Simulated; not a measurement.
Reaction (formal exchange of groups at a Ge–C bond): `[CH3][GeH]([CH3])[CH3]` + `C#COC=N` → `C#[C][GeH]([CH3])[CH3]` + `COC=N`

Calculated with an electronic-structure code (gas phase, PBE0-D4/def2-TZVP geometries, no zero-point term in ΔE). CCSD(T)/CBS is the MP2 limit (def2-TZVPP, def2-QZVPP) plus CCSD(T) − MP2 in def2-TZVPP, frozen cores. For Ge outer-core shells are correlated without core-valence functions, which leaves a few kJ/mol of doubt a bond. Scalar relativity is left out up to krypton. Each species was taken in one conformer, which may not be the lowest.

| species | CCSD(T)/def2-TZVPP energy (Eh) |
| --- | --- |
| `[CH3][GeH]([CH3])[CH3]` | -2195.74314 |
| `C#COC=N` | -245.59700 |
| `C#[C][GeH]([CH3])[CH3]` | -2232.51078 |
| `COC=N` | -208.85547 |

**Question.** Work out ΔE.

**Answer.** ΔE = (-2232.51078) + (-208.85547) − (-2195.74314) − (-245.59700) = -0.02611 Eh = -68.6 kJ/mol. CCSD(T)/CBS gives -67.6 kJ/mol.

Largest T1 diagnostic among the species: 0.015.

In def2-TZVPP, CCSD(T) changes the Hartree–Fock value by +12.8 kJ/mol (the triples alone add +1.7 kJ/mol) and MP2 changes it by +13.1 kJ/mol. From PBE to PBE0 (25 % exact exchange), in def2-TZVPP and without D4, ΔE moves by −5.8 kJ/mol.

Wall times of runs on species here: PBE0-D4/def2-TZVP vibrational analysis (3 runs), 98 s to 2.5 min each. They ran on 2 to 4 threads of Arm Neoverse V1 or Intel Xeon Platinum 8488C. Shared hosts; development build.
